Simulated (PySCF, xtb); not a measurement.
C4H6BNO, SMILES CC1=CB(O)C=N1. The values are those of a single conformer.

Harmonic wavenumbers (cm⁻¹) from GFN2-xTB in xtb 6.7.1 at its own minimum, in rising order: 92, 117, 215, 255, 366, 460, 515, 574, 635, 667, 809, 821, 835, 875, 912, 1005, 1014, 1076, 1116, 1208, 1253, 1384, 1408, 1451, 1464, 1623, 1661, 3005, 3021, 3045, 3074, 3106, 3581.

Task: What does PBE-D3(BJ)/def2-SVP run with PySCF 2.14.0 give at its own minimum? (Estimate from the structure and the level; the computed values follow.)

Result: 101, 177, 223, 272, 389, 506, 511, 612, 615, 656, 780, 802, 826, 858, 924, 959, 1007, 1073, 1126, 1237, 1259, 1334, 1379, 1384, 1446, 1596, 1623, 2961, 3028, 3054, 3095, 3143, 3713. Paired by order, the mean absolute difference is 27 cm⁻¹ and the zero-point energies are 61.0 and 61.0 kcal/mol.
